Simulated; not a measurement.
Reactions of CH5FOSSi, SMILES `OC[SiH](F)S`.

Gas-phase electronic energies from the program, PBE0-D4/def2-TZVP geometries. CCSD(T)/CBS adds triple-zeta CCSD(T) − MP2 to the extrapolated MP2 energy (def2 sets, frozen cores). This one scheme is used for every species. Functionals use def2-TZVPP. B3LYP here is the variant with VWN-RPA as its local correlation; programs differ in this. For Ge outer-core shells are correlated without core-valence functions, which leaves a few kJ/mol of doubt a bond. Scalar relativity is left out up to krypton. One conformer a species, not always the lowest.

```json
{"reaction": "`OC[SiH](F)S` + `COB(F)O[SiH3]` → `CO[SiH](F)S` + `OCB(F)O[SiH3]`", "ωB97M-V (kJ/mol)": "4", "B3LYP-D4 (kJ/mol)": "6", "B2PLYP (kJ/mol)": "4", "CCSD/CBS(def2) (kJ/mol)": "2"}
{"reaction": "`OC[SiH](F)S` + `[AlH]1[SiH2][PH]1` → `OC[SiH2]S` + `[F][Al]1[SiH2][PH]1`", "ωB97M-V (kJ/mol)": "-26", "B3LYP-D4 (kJ/mol)": "-29", "B2PLYP (kJ/mol)": "-32", "CCSD/CBS(def2) (kJ/mol)": "-32"}
{"reaction": "`OC[SiH](F)S` + `CS[S][GeH3]` → `CS[SiH](F)S` + `OC[S][GeH3]`", "ωB97M-V (kJ/mol)": "-53", "B3LYP-D4 (kJ/mol)": "-50", "B2PLYP (kJ/mol)": "-53", "CCSD/CBS(def2) (kJ/mol)": "-56"}
{"reaction": "`OC[SiH](F)S` + HCl → `OC[SiH](S)Cl` + H–F", "ωB97M-V (kJ/mol)": "41", "B3LYP-D4 (kJ/mol)": "43", "B2PLYP (kJ/mol)": "46", "CCSD/CBS(def2) (kJ/mol)": "39"}
{"reaction": "`OC[SiH](F)S` + H₂ → `OC[SiH2]F` + H₂S", "ωB97M-V (kJ/mol)": "54", "B3LYP-D4 (kJ/mol)": "52", "B2PLYP (kJ/mol)": "46", "CCSD/CBS(def2) (kJ/mol)": "47"}
{"reaction": "`OC[SiH](F)S` → `O[SiH](F)CS`", "ωB97M-V (kJ/mol)": "-100", "B3LYP-D4 (kJ/mol)": "-97", "B2PLYP (kJ/mol)": "-102", "CCSD/CBS(def2) (kJ/mol)": "-105"}
{"reaction": "`OC[SiH](F)S` + CH₄ → `C[SiH](F)CO` + H₂S", "ωB97M-V (kJ/mol)": "68", "B3LYP-D4 (kJ/mol)": "71", "B2PLYP (kJ/mol)": "69", "CCSD/CBS(def2) (kJ/mol)": "66"}
{"reaction": "`OC[SiH](F)S` → `OC(F)([SiH3])S`", "ωB97M-V (kJ/mol)": "290", "B3LYP-D4 (kJ/mol)": "287", "B2PLYP (kJ/mol)": "294", "CCSD/CBS(def2) (kJ/mol)": "302"}
{"reaction": "`OC[SiH](F)S` → `OC(S)[SiH2]F`", "ωB97M-V (kJ/mol)": "104", "B3LYP-D4 (kJ/mol)": "101", "B2PLYP (kJ/mol)": "102", "CCSD/CBS(def2) (kJ/mol)": "103"}
{"reaction": "`OC[SiH](F)S` + H₂ → `OC[SiH2]S` + H–F", "ωB97M-V (kJ/mol)": "127", "B3LYP-D4 (kJ/mol)": "127", "B2PLYP (kJ/mol)": "125", "CCSD/CBS(def2) (kJ/mol)": "119"}
```

(1) Give the CCSD(T)/CBS values in the same order. (Best estimate.)

Largest T1 diagnostic: 0.016, for `[F][Al]1[SiH2][PH]1`.

## Answers

(1) The program gave: 4, -31, -56, 37, 53, -104, 69, 298, 102, 121 kJ/mol.

Wall times of runs on species here (2 to 12 atoms): PBE0-D4/def2-TZVPP single point (21 runs), 0.05 to 5.5 s each; B3LYP-D4/def2-TZVPP single point (21 runs), 0.1 to 7 s each; B97M-V/def2-TZVPP single point (13 runs), 0.15 to 12 s each; PBE0-D4/def2-TZVP relaxation (21 runs), 0.15 s to 3.3 min each; PBE0-D4/def2-TZVP vibrational analysis (13 runs), 0.15 s to 3.4 min each; CCSD(T)/def2-TZVPP single point (21 runs), 0.1 s to 6 min each. They ran on 2 to 4 threads of various Arm Neoverse and Intel Xeon processors (where recorded). Some hosts were shared, so the times are rough. The program was a development build.
